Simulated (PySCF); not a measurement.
Electronic structure of Lr⁸³⁺ (lawrencium, charge +83) at the UHF level

Configuration: [Ar] 3d2, high-spin 3F determinant. Computed with PySCF 2.14 in an even-tempered Gaussian basis (16 s from 32 bohr⁻², ratio 2.5; 13 p from 41 bohr⁻², ratio 2.5; 7 d from 41 bohr⁻², ratio 2.5; 4 f from 140 bohr⁻², ratio 2.7; 3 g from 210 bohr⁻², ratio 2.7), with scalar relativity by spin-free X2C-1e.

```json
{"Total energy": "-28784.823258 hartree", "One-electron energy": "-31181.2323 hartree", "Hartree (Coulomb) energy": "2710.8490 hartree", "Exchange energy": "-314.4400 hartree", "⟨S²⟩": "2.0000", "⟨L²⟩": "12.001", "Sum of ⟨r⟩": "1.574 bohr", "Sum of ⟨r²⟩": "0.1859 bohr²"}
```

```tsv
shell	electrons	mean orbital energy (eV)	rms radius, mean of both spins (bohr)
1s α	1	-161573.1	0.0127
1s β	1	-161572.6	0.0127
2s α	1	-37672.4	0.0513
2s β	1	-37647.6	0.0513
2p α	3	-31675.7	0.0498
2p β	3	-31647.1	0.0498
3s α	1	-14579.0	0.127
3s β	1	-14543.6	0.127
3p α	3	-12865.1	0.132
3p β	3	-12824.7	0.132
3d α	2	-11719.6	0.119
```

Spin-orbit coupling is strong in this species (close to jj coupling), so the high-spin LS determinant is a model state, not a physical level.

Densities and radii are taken from the X2C orbitals without a picture-change correction, which distorts them close to the nucleus.

Spin-orbit constants ζ (cm⁻¹) from the X2C one-electron operator on these orbitals: bare nucleus, nucleus screened by l(l+1)(2l+1)/3 electrons, and screened by the Breit-Pauli mean field of the electrons.

```csv
shell,bare,screened nucleus,mean field
2p,31280000,30670000,30540000
3p,8401000,8237000,8215000
3d,1253000,1131000,1124000
```

To first order the Landé constant is A = 562200 cm⁻¹, so the lowest level has J = 2 and lies 279 eV below the centre of the term. This holds in LS coupling only, and this species is close to jj coupling.
